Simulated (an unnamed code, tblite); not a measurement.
Cost and result up the ladder for Pt(dmpm)(CO)2 (C₇H₁₄O₂P₂Pt) (26 atoms). The state is a singlet with charge 0. Geometry: PBE-D4/def2-SVP.

```xyz
26

Pt    0.397   -1.674   -1.046
P    -1.261   -0.535    0.378
C    -1.213   -0.767    2.212
C    -3.069   -0.274    0.083
C    -0.487    1.153    0.129
P     1.185    0.599   -0.508
C     2.308    0.866    0.937
C     1.725    1.947   -1.654
H    -1.666   -1.747    2.459
H    -0.157   -0.793    2.544
H    -1.756    0.035    2.754
H    -3.224   -0.013   -0.982
H    -3.602   -1.225    0.283
H    -3.490    0.522    0.730
H    -0.490    1.842    1.002
H    -1.020    1.643   -0.712
H     1.992    0.204    1.766
H     2.312    1.921    1.280
H     3.336    0.571    0.647
H     2.746    1.716   -2.017
H     1.729    2.941   -1.161
H     1.047    1.965   -2.529
C    -0.165   -1.887   -2.869
O    -0.500   -2.030   -3.977
C     1.368   -3.060   -0.137
O     1.957   -3.919    0.388
```

The unnamed code on 6 threads of Intel Xeon on a shared host; xTB runs through tblite. Times are rough, summed over both states, and most runs start from the orbitals of an earlier one. PBE0-D4/def2-TZVP serves as the yardstick here, not as an exact answer. The other state is a doublet.

In the def2 sets Pt takes a core potential; there is no spin–orbit coupling. The xTB rows come from tblite. B3LYP takes the VWN-RPA correlation.

Raw xTB energies of ions are shifted by several eV.

```json
{"level": "GFN2-xTB", "functions": "77", "vertical IE (eV)": "11.89", "difference from PBE0-D4/def2-TZVP (eV)": "5.00"}
{"level": "GFN1-xTB", "functions": "91", "vertical IE (eV)": "13.06", "difference from PBE0-D4/def2-TZVP (eV)": "6.17"}
{"level": "PBE-D4/def2-TZVP (with forces)", "functions": "477", "wall time": "54 s", "vertical IE (eV)": "6.83", "difference from PBE0-D4/def2-TZVP (eV)": "-0.06"}
{"level": "B3LYP-D4/def2-TZVP", "functions": "477", "wall time": "91 s", "vertical IE (eV)": "6.95", "difference from PBE0-D4/def2-TZVP (eV)": "0.06"}
{"level": "PBE0-D4/def2-TZVP", "functions": "477", "wall time": "2 min", "vertical IE (eV)": "6.89", "difference from PBE0-D4/def2-TZVP (eV)": "0.00"}
```
